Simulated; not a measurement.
The multiplicity was assumed; other spin states weren't computed. The geometry has S6 symmetry (within 0.05 Å) and had no frequency check at the DFT level, so a distortion to lower symmetry isn't ruled out.

B3LYP has the VWN-RPA correlation part, as in Gaussian. 

Cartesian coordinates (Å):
```xyz
66

Ti     1.9711     0.3650     1.2014
O      0.6167     1.6129     0.9342
Ti    -1.2997     1.5237     1.2019
O     -1.7032    -0.2731     0.9364
Ti    -0.6676    -1.8883     1.2034
O      1.0895    -1.3393     0.9367
Ti     0.6689     1.8876    -1.2030
O      1.7043     0.2721    -0.9364
Ti    -1.9700    -0.3659    -1.2011
O     -1.0888     1.3389    -0.9362
Ti     1.3009    -1.5243    -1.2028
O     -0.6154    -1.6133    -0.9346
O      3.3329     1.8802     0.9312
O      2.4823     2.9072    -0.8971
C      3.3382     2.7567     0.0153
H      4.2001     3.4720     0.0232
O      0.0377     3.8251    -0.9351
O     -1.2770     3.6035     0.8934
C     -0.7191     4.2685    -0.0199
H     -0.9076     5.3726    -0.0286
O     -3.2934     1.9449     0.9347
O     -3.7595     0.6942    -0.8928
C     -4.0562     1.5106     0.0200
H     -5.1069     1.8986     0.0297
O     -3.3314    -1.8813    -0.9315
O     -2.4813    -2.9080     0.8971
C     -3.3367    -2.7579    -0.0157
H     -4.1986    -3.4733    -0.0239
O     -0.0366    -3.8255     0.9350
O      1.2775    -3.6041    -0.8940
C      0.7197    -4.2692     0.0193
H      0.9078    -5.3733     0.0281
O      3.2941    -1.9459    -0.9345
O      3.7601    -0.6955     0.8931
C      4.0569    -1.5120    -0.0195
H      5.1074    -1.9004    -0.0289
O      2.0469     0.1690     2.9655
C      2.1223    -0.7632     4.0034
H      1.4813    -1.6435     3.7746
H      3.1732    -1.1026     4.1423
H      1.7707    -0.3039     4.9551
O      0.8783     1.8537    -2.9671
C      1.7290     1.4543    -4.0011
H      2.1681     0.4580    -3.7722
H      1.1610     1.3833    -4.9562
H      2.5505     2.1936    -4.1329
O     -1.1654     1.6890     2.9657
C     -0.3937     2.2255     4.0000
H      0.6883     2.1155     3.7662
H     -0.6299     3.3042     4.1386
H     -0.6096     1.6913     4.9529
O     -2.0465    -0.1686    -2.9650
C     -2.1240     0.7669    -4.0002
H     -1.4821     1.6460    -3.7701
H     -1.7749     0.3099    -4.9538
H     -3.1750     1.1073    -4.1353
O     -0.8783    -1.8545     2.9673
C     -1.7318    -1.4550     3.9989
H     -2.1650    -0.4556     3.7722
H     -2.5578    -2.1904     4.1236
H     -1.1677    -1.3905     4.9568
O      1.1664    -1.6894    -2.9664
C      0.3948    -2.2250    -4.0008
H     -0.6876    -2.1101    -3.7700
H      0.6146    -1.6938    -4.9545
H      0.6264    -3.3052    -4.1361
```
Charge 0, multiplicity 1.

Q: Give the total energy, dipole moment, LUMO, HOMO–LUMO gap and HOMO at the level the program with B3LYP-D3(BJ)/def2-SVP // PBE-D3(BJ)/def2-SVP.

A: 
```
Item                  Result
-------------  -------------
total energy   -7373.4414 Ha
dipole moment         0.01 D
LUMO                -2.59 eV
HOMO–LUMO gap        5.13 eV
HOMO                -7.72 eV
```
